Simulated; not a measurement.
Computed with an electronic-structure code on PBE0-D4/def2-TZVP structures; ΔE is electronic, products minus reactants. CBS: MP2 limit from def2 TZ/QZ plus the TZ coupled-cluster correction, frozen cores. Functionals use def2-TZVPP. B3LYP here is the variant with VWN-RPA as its local correlation; programs differ in this. For Ge outer-core shells are correlated without core-valence functions, which leaves a few kJ/mol of doubt a bond. Scalar relativity is left out up to krypton. Each species was taken in one conformer, which may not be the lowest.

Consider the redistribution: `CBC` + `B[N]([GeH3])C=C` → `BB(C)C` + `C=C[NH][GeH3]`.

```csv
level,ΔE (kcal/mol),difference from CCSD(T)/CBS
PBE-D4,35.9,-3.3
r2SCAN-D4,36.5,-2.7
PBE0-D4,36.3,-2.9
B3LYP-D4,37.6,-1.6
ωB97X-V,36.8,-2.4
ωB97M-V,38.4,-0.8
B2PLYP,38.3,-0.9
PBE,35.1,-4.1
r2SCAN,36.4,-2.8
PBE0,35.7,-3.5
B3LYP,36.3,-2.9
HF/def2-TZVPP,36.2,-3.0
MP2/def2-TZVPP,41.0,1.8
SCS-MP2/def2-TZVPP,40.2,1.0
CCSD/def2-TZVPP,38.8,-0.4
CCSD(T)/def2-TZVPP,39.6,0.4
HF/def2-QZVPP,36.2,-3.0
MP2/def2-QZVPP,40.8,1.6
SCS-MP2/def2-QZVPP,39.9,0.7
HF/CBS(def2),36.1,-3.1
MP2/CBS(def2),40.6,1.4
CCSD/CBS(def2),38.4,-0.8
CCSD(T)/CBS,39.2,0
```

Largest T1 diagnostic among the species: 0.013.

The D4 term adds +1.3 kcal/mol with B3LYP and +0.6 kcal/mol with PBE0; it sums over pairs of atoms, weighted by their polarisabilities, and B3LYP, whose exchange is more repulsive, gets the larger term. In def2-TZVPP, CCSD(T) changes the Hartree–Fock value by +3.4 kcal/mol (the triples alone add +0.8 kcal/mol) and MP2 changes it by +4.8 kcal/mol.

CCSD(T)/CBS has its own doubt, a few kJ/mol and more with outer-core shells, so smaller differences from it don't rank the levels.

Wall times of runs on species here (10 to 13 atoms): PBE-D4/def2-TZVPP single point (4 runs), 2.3 to 9.5 s each on 2 to 4 threads, plus one NVIDIA H100 GPU for one of the runs; PBE0-D4/def2-TZVP vibrational analysis (3 runs), 88 s to 2.4 min each on 2 to 4 threads. They ran on various AMD EPYC and Arm Neoverse processors (where recorded). Some hosts and some GPUs were shared with other jobs. The program was a development build.
